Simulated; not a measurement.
A search over several starts for the lowest SCF solution of C₃H₄CuN⁺, that is Cu(C2H4)(CN) with one electron fewer at the given spin, in a small basis.

```yaml
crystal:
  periodic: [false, false, false]
  atoms:
    - {symbol: Cu, position_ang: [-0.034731, 0.013814, -0.781091]}
    - {symbol: C, position_ang: [0.437017, -0.601397, 1.112292]}
    - {symbol: C, position_ang: [-0.321902, 0.541102, 1.173279]}
    - {symbol: H, position_ang: [-0.019747, -1.594280, 1.203488]}
    - {symbol: H, position_ang: [1.532227, -0.560688, 1.152646]}
    - {symbol: H, position_ang: [0.143324, 1.530060, 1.263757]}
    - {symbol: H, position_ang: [-1.408517, 0.496555, 1.314496]}
    - {symbol: C, position_ang: [-0.132197, 0.068738, -2.635499]}
    - {symbol: N, position_ang: [-0.195484, 0.106085, -3.803357]}
basis:
  gaussian: {orbitals: def2-SVP}
total_charge: 1
magnetization: {spin_polarized: true, initial_magnetization: 1}
hamiltonian: {xc: pbe0, dispersion: d4}
output: {orbitals: {seedname: orbitals}}
```

```sh
$ dft run in.yaml --threads 4 --pin off --events-out ev --progress --plain --max-ram 3916MiB
```

Output, abridged:

```
Functional definition: PBE0
1136 factors; integrals over basis functions are off by at most 9.7e-4 eV
mean field evaluation 1: about -49260.1597 eV, gradient 6.1e1 eV
mean field evaluation 2: about -48665.0448 eV, gradient 3.8e2 eV
mean field evaluation 4: about -49270.0812 eV, gradient 3.6e1 eV
mean field evaluation 8: about -49273.9617 eV, gradient 2.9e0 eV
mean field evaluation 16: about -49274.2741 eV, gradient 2.3e-2 eV
mean field evaluation 32: about -49274.2741 eV, gradient 1.8e-4 eV
mean field evaluation 64: about -49273.8334 eV, gradient 8.7e0 eV
mean field -49274.27408565 eV, -1810.7961733451 hartree, gradient 9.4e-6 eV, S^2 0.752093; 6 other end points of the search recorded, 0 dependent functions left out
reference -49274.27411955 eV, -1810.7961745910 hartree; 29, 28 occupied and 78, 79 virtual orbitals, 1136 factors
Total energy: -49274.39738462 eV, -1810.8007044985 hartree
```

Run time 6.5 s (4 threads of Arm Neoverse V2 on a shared host).
